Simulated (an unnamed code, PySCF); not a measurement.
In(Cl)3(SH2) (Cl3H2InS), SMILES S.[Cl][In]([Cl])[Cl] (of its parts, which are bonded in the computed structure), neutral, multiplicity 1. Atoms are numbered in the order given.

```xyz
7

In     0.3088     0.0487     0.0023
Cl     1.6698    -0.7130    -1.7550
Cl     0.8072    -0.5993     2.2232
Cl    -0.9125     2.0587    -0.2605
S     -1.9769    -1.5418    -0.1169
H     -1.8716    -1.7158     1.2239
H     -2.7158    -0.4114     0.0068
```

Coordinates come from a B3LYP-D3(BJ)/def2-SVP optimisation. The structure was generated by enumeration; whether it is a known compound was not checked. The def2 effective core potentials stand for the cores of In; spin–orbit coupling is left out.

Two levels are set side by side: PBE-D3(BJ)/def2-SVP (unnamed code) and B3LYP-D3(BJ)/def2-SVP (unnamed code). Each level has its own optimised geometry; the coordinates shown are those of the second. Frequencies come from the Hessian of PySCF at each geometry. Differences are taken from unrounded values.

```tsv
quantity	B3LYP-D3(BJ)
mean bond length (Å)	2.097
bond In1–Cl2 (Å)	2.350
bond In1–Cl3 (Å)	2.367
bond In1–Cl4 (Å)	2.367
bond In1–S5 (Å)	2.787
bond S5–H6 (Å)	1.356
bond S5–H7 (Å)	1.356
highest harmonic wavenumber (cm⁻¹)	2671
mean harmonic wavenumber (cm⁻¹)	614
zero-point energy (kcal/mol)	13.17
```

Q: What does PBE-D3(BJ) give, and how far is it from B3LYP-D3(BJ)? (Estimate from the structure and the level; the computed values follow.)

A: 
```json
[
 {"quantity": "mean bond length (Å)", "PBE-D3(BJ)": "2.103", "PBE-D3(BJ) minus B3LYP-D3(BJ)": "0.006"},
 {"quantity": "bond In1–Cl2 (Å)", "PBE-D3(BJ)": "2.353", "PBE-D3(BJ) minus B3LYP-D3(BJ)": "0.004"},
 {"quantity": "bond In1–Cl3 (Å)", "PBE-D3(BJ)": "2.375", "PBE-D3(BJ) minus B3LYP-D3(BJ)": "0.008"},
 {"quantity": "bond In1–Cl4 (Å)", "PBE-D3(BJ)": "2.375", "PBE-D3(BJ) minus B3LYP-D3(BJ)": "0.008"},
 {"quantity": "bond In1–S5 (Å)", "PBE-D3(BJ)": "2.777", "PBE-D3(BJ) minus B3LYP-D3(BJ)": "-0.010"},
 {"quantity": "bond S5–H6 (Å)", "PBE-D3(BJ)": "1.368", "PBE-D3(BJ) minus B3LYP-D3(BJ)": "0.012"},
 {"quantity": "bond S5–H7 (Å)", "PBE-D3(BJ)": "1.368", "PBE-D3(BJ) minus B3LYP-D3(BJ)": "0.012"},
 {"quantity": "highest harmonic wavenumber (cm⁻¹)", "PBE-D3(BJ)": "2595", "PBE-D3(BJ) minus B3LYP-D3(BJ)": "-76"},
 {"quantity": "mean harmonic wavenumber (cm⁻¹)", "PBE-D3(BJ)": "597", "PBE-D3(BJ) minus B3LYP-D3(BJ)": "-17"},
 {"quantity": "zero-point energy (kcal/mol)", "PBE-D3(BJ)": "12.80", "PBE-D3(BJ) minus B3LYP-D3(BJ)": "-0.37"}
]
```
